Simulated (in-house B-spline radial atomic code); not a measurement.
## Ionising No⁺ with different functionals

Computed with a B-spline radial code for spherical atoms: scalar-relativistic (spin-free X2C) Hamiltonian, Fermi nucleus of rms radius 5.89892 fm, spin-polarised at highest spin, spherical fractional occupations for the functionals, the average over the highest-spin determinants for Hartree-Fock. The ionisation energy is the difference of two self-consistent energies, [Rn] 5f14 7s1 → [Rn] 5f14, without Breit or QED terms; ε is the level of the shell that loses the electron (its least bound occupied spin orbital). There is no spin-orbit coupling in this Hamiltonian.

```
           method                    rung  ΔSCF (eV)  -ε(7s) (eV)
     Hartree-Fock            Hartree-Fock      11.78        11.84
    HF fractional            Hartree-Fock      11.78        11.84
         LDA VWN5                     LDA      13.29        10.34
         LDA PW92                     LDA      13.29        10.33
LDA exchange-only                     LDA      12.50         9.63
              PBE                     GGA      13.03        10.05
           PBEsol                     GGA      12.97        10.09
             BLYP                     GGA      13.13        10.04
             RPBE                     GGA      12.91         9.92
             PW91                     GGA      13.08        10.12
             BP86                     GGA      13.08        10.25
             AM05                     GGA      12.94        10.07
             OLYP                     GGA      12.72         9.67
             TPSS                meta-GGA      12.68         9.86
             SCAN                meta-GGA      12.94        10.32
           r2SCAN                meta-GGA      12.72        10.17
          revTPSS                meta-GGA      12.64         9.89
             PBE0           global hybrid      12.78        10.61
            B3LYP           global hybrid      13.07        10.64
            TPSSh           global hybrid      12.61        10.10
        BHandHLYP           global hybrid      12.70        11.17
          r2SCAN0           global hybrid      12.62        10.74
            B97-1           global hybrid      12.55        10.23
            HSE06  range-separated hybrid      12.82        10.32
            wB97X  range-separated hybrid      12.38        12.27
        CAM-B3LYP  range-separated hybrid      13.00        11.78
          LC-wPBE  range-separated hybrid      12.59        12.61
```

(1) Among the functionals, which spreads more, the ΔSCF values or the orbital energies?

(2) How do they compare with the NIST value?

Results:

(1) The orbital energies: ΔSCF values span about 0.91 eV and the orbital energies 2.98 eV.

(2) NIST lists 12.93 eV ± 0.04 (tabulated theory, ground level to ground level). Errors run from -1.15 to +0.36 eV; AM05 is closest (+0.01 eV), though others lie within the uncertainty of it, and part of that can be cancellation, since the calculations leave out Breit-QED terms. Hartree-Fock also lacks correlation.

Timing: 27 timed runs behind this took 0.79 to 12 s of wall time each (median 1.4 s), on one thread (processor not recorded).
